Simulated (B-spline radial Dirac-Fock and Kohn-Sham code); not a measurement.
# How the binding energies of Fr⁴⁶⁺ add up

System: francium as Fr⁴⁶⁺ in the configuration 1s2 2s2 2p6 3s2 3p6 3d10 4s2 4p6 4d5; nuclear rms radius 5.6951 fm (A = 223).

Input file task.json (cfg lists n, l and occupation; rrms is the nuclear radius in fm):

```json
{"items": [{
  "Z": 87,
  "q": 46,
  "cfg": [[1, 0, 2], [2, 0, 2], [2, 1, 6], [3, 0, 2], [3, 1, 6], [3, 2, 10], [4, 0, 2], [4, 1, 6], [4, 2, 5]],
  "A": 223,
  "rrms": 5.6951,
  "do": ["binding"]
}]}
```

Run with: `python xray_run.py task.json out`

Level of theory: Dirac-Fock (average of configuration) total-energy differences with a finite nucleus, the Breit interaction including its frequency dependence, and self-energy and vacuum-polarisation corrections; a B-spline atomic structure program. Correlation energy is missing from these numbers. Energies are counted from the vacuum level.

All terms are in eV, carry their sign (relaxation lowers the binding energy) and add up to the binding energy; ⟨r⟩ is the mean radius of the orbital in the initial state.

```
  subshell  −ε (Koopmans)  relaxation    Gaunt  retardation      QED  binding energy  ⟨r⟩ (bohr)
    K (1s)       104061.5      -67.39  -439.82        42.34  -210.13        103386.5       0.015
   L1 (2s)        21011.7      -28.46   -53.12         4.15   -33.57         20900.7       0.061
L2 (2p1/2)        20277.9      -33.64   -88.71         8.86    -1.78         20162.6       0.050
L3 (2p3/2)        17363.8      -28.82   -58.26        13.28    -4.10         17285.9       0.060
   M1 (3s)         6874.2       -7.81   -11.21         0.91    -8.07          6848.0       0.158
M2 (3p1/2)         6548.1       -8.81   -18.37         1.60    -0.66          6521.9       0.149
M3 (3p3/2)         5863.0       -7.32   -11.92         2.81    -1.12          5845.4       0.165
M4 (3d3/2)         5348.0       -9.58    -8.41         0.79     0.58          5331.4       0.143
M5 (3d5/2)         5206.1       -8.96    -6.05         0.87     0.21          5192.1       0.148
   N1 (4s)         3087.9       -1.25    -3.55         0.36    -2.53          3080.9       0.323
N2 (4p1/2)         2936.5       -1.37    -5.63         0.55    -0.20          2929.9       0.319
N3 (4p3/2)         2720.9       -1.13    -3.66         0.95    -0.35          2716.7       0.344
 N4,5 (4d)         2471.6       -1.23    -2.01         0.34     0.10          2468.8       0.339
```

For the deepest level, K (1s), the Breit terms make up -0.384 % of the binding energy, QED -0.203 % and orbital relaxation -0.065 %.

Spin-orbit splittings: 2p 2876.7 eV, 3p 676.4 eV, 3d 139.2 eV, 4p 213.1 eV.

Going to the tabulated ground configuration of the next ion removes an electron from N4,5 (4d), computed at 2468.8 eV. NIST lists 2450 ± 4 eV as the ionisation energy of this species (theoretical), -18.82 eV from the computed value. Where a p, d or f shell is open in either ion the computed value averages over both j values and all terms, while the table refers to the lowest levels; that difference holds spin-orbit splitting (largest in heavy or highly charged ions), term energies where several electrons share open shells, and correlation, and it can reach 10 % or more.
